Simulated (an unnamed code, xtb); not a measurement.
One start relaxed at several levels (xtb for GFN2-xTB, else the unnamed code in def2-TZVP; the unnamed code runs restricted): C2H8NSi (charge +1), drawn as C1C[SiH2][NH2+]1.

```xyz
12

Si     0.1698     0.7311    -1.0481
C      1.1157    -0.3806     0.0674
C     -0.1710    -0.6005     0.8734
N     -1.0986     0.2472     0.1047
H     -0.0601     0.1576    -2.3824
H      0.5293     2.1489    -0.8981
H      1.8972     0.1585     0.6435
H      1.4651    -1.3016    -0.4450
H     -0.4864    -1.6680     0.8533
H     -0.0628    -0.2368     1.9201
H     -1.8520    -0.3135    -0.3554
H     -1.4462     1.0576     0.6666
```
Charge +1, spin multiplicity 1.

The start has about Cs symmetry, which a relaxation tends to keep; saddle points are then followed down their imaginary modes, and whether a run stops on one can hang on numerical noise. Bonds are judged by distance (1.2 times the sum of covalent radii, 1.32 for bridging hydrogen, 1.5 where pieces are held stiffly; atoms across a flat four-ring of two O, N, S or halogen bridges, and doubly bridged s-block atoms, are not joined).

```csv
level,first stationary point,lowering from it (kcal/mol),final structure,point group,C–C bonds (Å),C–N bonds (Å),C–Si bonds (Å),lowest mode (cm⁻¹),"rough cost (core-s, shared machine)"
GFN2-xTB,very flat minimum (lowest mode 7 cm⁻¹; its symmetry is not resolved),0.0,same bonds,Cs,1.537,1.495,1.905,7,-
PBE-D3(BJ),"first-order saddle, 78i cm⁻¹",0.2,same bonds,C1,1.547,1.541,1.878,107,600
```

GFN2-xTB: Another start of this set ends 10.3 kcal/mol lower at this level (C[N+](C)=[SiH2]; C2v).
PBE-D3(BJ): Another start of this set ends 4.50 kcal/mol lower at this level (CC[SiH]=[NH2+]; C1).
